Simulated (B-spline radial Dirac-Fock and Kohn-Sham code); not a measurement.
## Magnetic form factor of the 6d shell of Pa

System: the free protactinium atom, 1s2 2s2 2p6 3s2 3p6 3d10 4s2 4p6 4d10 4f14 5s2 5p6 5d10 5f1 6s2 6p6 6d2 7s2 (an excited configuration).

The run's input, task.json:

```json
{"items": [{
  "Z": 91,
  "q": 0,
  "cfg": [[1, 0, 2], [2, 0, 2], [2, 1, 6], [3, 0, 2], [3, 1, 6], [3, 2, 10], [4, 0, 2], [4, 1, 6], [4, 2, 10], [4, 3, 14], [5, 0, 2], [5, 1, 6], [5, 2, 10], [5, 3, 1], [6, 0, 2], [6, 1, 6], [6, 2, 2], [7, 0, 2]],
  "A": 231,
  "rrms": 5.6995,
  "do": ["scatter"],
  "s": [0.0, 0.05, 0.1, 0.15, 0.2, 0.25, 0.3, 0.35, 0.4, 0.45, 0.5, 0.6, 0.7, 0.8, 0.9, 1.0, 1.1, 1.2, 1.4, 1.6, 1.8, 2.0, 2.5, 3.0, 3.5, 4.0, 5.0, 6.0],
  "pz": [0, 0.1, 0.14, 0.2, 0.28, 0.4, 0.57, 0.81, 1.1, 1.6, 2.3, 3.2, 4.6, 6.5, 9.2, 13.0, 18.0, 26.0, 37.0, 53.0, 74.0],
  "hv_scatter": [1000, 2000, 5000, 10000, 50000, 100000, 500000, 1000000]
}]}
```

Launch: `python xray_run.py task.json out`

These are calculated numbers from a radial atomic solver; the model is relativistic Hartree-Fock (Dirac-Fock) wave functions, averaged over the configuration. ⟨j_K⟩ is the integral of the 6d radial density with the spherical Bessel function j_K(4πsr), s = sin θ/λ.

| s (Å⁻¹) | ⟨j0⟩ | ⟨j2⟩ | ⟨j4⟩ |
| --- | --- | --- | --- |
| 0 | 1.0000 | 0.0000 | 0.0000 |
| 0.05 | 0.8205 | 0.0685 | 0.0023 |
| 0.1 | 0.4576 | 0.1805 | 0.0240 |
| 0.15 | 0.1637 | 0.2222 | 0.0646 |
| 0.2 | 0.0127 | 0.1906 | 0.0992 |
| 0.25 | -0.0348 | 0.1297 | 0.1125 |
| 0.3 | -0.0320 | 0.0719 | 0.1061 |
| 0.35 | -0.0137 | 0.0303 | 0.0877 |
| 0.4 | 0.0037 | 0.0061 | 0.0653 |
| 0.45 | 0.0146 | -0.0047 | 0.0439 |
| 0.5 | 0.0188 | -0.0070 | 0.0264 |
| 0.6 | 0.0149 | -0.0006 | 0.0051 |
| 0.7 | 0.0062 | 0.0066 | -0.0018 |
| 0.8 | 0.0000 | 0.0095 | -0.0012 |
| 0.9 | -0.0024 | 0.0086 | 0.0017 |
| 1 | -0.0022 | 0.0060 | 0.0043 |
| 1.1 | -0.0008 | 0.0033 | 0.0055 |
| 1.2 | 0.0008 | 0.0011 | 0.0056 |
| 1.4 | 0.0027 | -0.0007 | 0.0037 |
| 1.6 | 0.0026 | -0.0004 | 0.0015 |

Radial moments of the shell: ⟨r²⟩ = 10.83, ⟨r⁴⟩ = 214.5, ⟨r⁶⟩ = 7315 in powers of bohr.
